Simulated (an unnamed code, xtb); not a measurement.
# Ranking isomers of CH4FGeO

3 gas-phase structures of CH4FGeO, found in a search over its isomers (lower ones may exist). Each was relaxed with GFN2-xTB; where two conformers were screened, the lower at r2SCAN-D4/def2-SVP is listed:

A. `O[CH2][GeH][F]`, a doublet
B. `C[O][GeH][F]`, a doublet
C. `[CH3][Ge]([OH])[F]`, a doublet

Question: Which do you expect lowest at r2SCAN-D4/def2-SVP, and how would the others follow?

Answer: Calculated order at r2SCAN-D4/def2-SVP: C (0.0), B (21.8), A (33.5) kcal/mol.

Energies above the lowest of each column, in kcal/mol; the last columns are at B3LYP-D3(BJ)/def2-SVP geometries:

```csv
structure,GFN2-xTB,HF/STO-3G,r2SCAN-D4/def2-SVP,B3LYP-D3(BJ)/def2-SVP,CCSD(T)/def2-SVP + ΔMP2/def2-TZVPP
C,0.0,0.0,0.0,0.0,0.0
B,12.8,11.7,21.8,20.3,26.1
A,28.7,38.9,33.5,32.9,39.4
```

Every level run on C puts it lowest or level with the lowest. Flexible structures stand in one conformer each, not always the lowest. The ΔMP2 step shifts differences by up to 4.9 kcal/mol, which makes them less sure. Open shells are spin-unrestricted. ΔMP2 is the change of the MP2 energy from the smaller to the larger basis.

Programs: unnamed code, xtb 6.7.1.

Wall times with 8 atoms in the input: unnamed code (18 runs), 0.28 s to 1.8 min each. They ran on 2 threads of Arm Neoverse V1. The times give a sense of scale. The hosts were shared, and the unnamed code was a development build.
